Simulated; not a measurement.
Consider the atomization: `F[SiH](F)[SiH2]Cl` → Cl• + 2 F• + 3 H• + 2 Si•.

Isolated molecules relaxed with PBE0-D4/def2-TZVP; ΔE leaves out vibrations. CCSD(T)/CBS is the MP2 limit (def2-TZVPP, def2-QZVPP) plus CCSD(T) − MP2 in def2-TZVPP, frozen cores. This one scheme is used for every species, atoms too. For atomizations the MP2-based limit and the directly extrapolated one differ by several kJ/mol either way, and by 10 to 25 for some Ge, Se and Sn compounds, so smaller differences from it don't rank the levels. DFT in def2-TZVPP. Open shells (•) are unrestricted, without spin–orbit coupling. Spin–orbit coupling would lower the free atoms: a little for Cl, F, Si. One conformer a species, not always the lowest.

```tsv
level	ΔE (kJ/mol)
r2SCANh	2760.7
SCS-MP2/def2-QZVPP	2809.7
```

What does CCSD(T)/CBS give? (Estimate.)

Computed: +2797.4 kJ/mol. The listed levels differ from it by -36.7, 12.3 kJ/mol.

What do rigid-rotor, harmonic-oscillator terms from PBE0-D4/def2-TZVP frequencies (298.15 K, 1 bar) make of the CCSD(T)/CBS value? (Best estimate.)

The program gave: ΔZPE = -89.0 kJ/mol, ΔH = +2736.6 kJ/mol, ΔS = 804 J/(mol·K), ΔG = +2497.0 kJ/mol. Open shells count their whole term as degenerate. Modes under 50 cm⁻¹ make the entropy rough.

Largest T1 diagnostic among the species: 0.012.

The D4 term adds +32.1 kJ/mol with B3LYP and +16.8 kJ/mol with PBE0; it sums over pairs of atoms, weighted by their polarisabilities, and B3LYP, whose exchange is more repulsive, gets the larger term. From r2SCAN to r2SCAN0 (25 % exact exchange), in def2-TZVPP and without D4, ΔE moves by −50.9 kJ/mol: exact exchange takes away binding that semilocal exchange gives to molecules.

B3LYP here is the variant with VWN-RPA as its local correlation; programs differ in this.

Wall-clock times of runs on species here (8 atoms): PBE0-D4/def2-TZVPP single point, 2.8 s; MP2/def2-QZVPP single point, 14 s; PBE0-D4/def2-TZVP relaxation, 20 s; PBE0-D4/def2-TZVP vibrational analysis, 93 s; CCSD(T)/def2-TZVPP single point, 98 s. They ran on 4 threads of Arm Neoverse V1. The hosts were shared, and the program was a development build.
